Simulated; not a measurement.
Input:

Input:
```yaml
crystal:
  periodic: [false, false, false]
  atoms:
    - {symbol: Sn, position_ang: [-0.00000000, -0.00000000, -1.34613094]}
    - {symbol: I, position_ang: [0.00000000, 0.00000000, 1.26993485]}
basis:
  gaussian:
    orbitals: def2-TZVPD
hamiltonian:
  xc: {name: r2SCANh}
total_charge: 1
output: {forces: true}
```

**Question.** Predict the final energy.

**Answer.** -511.96553 Eh (r2SCANh/def2-TZVPD). The basis has 115 functions.
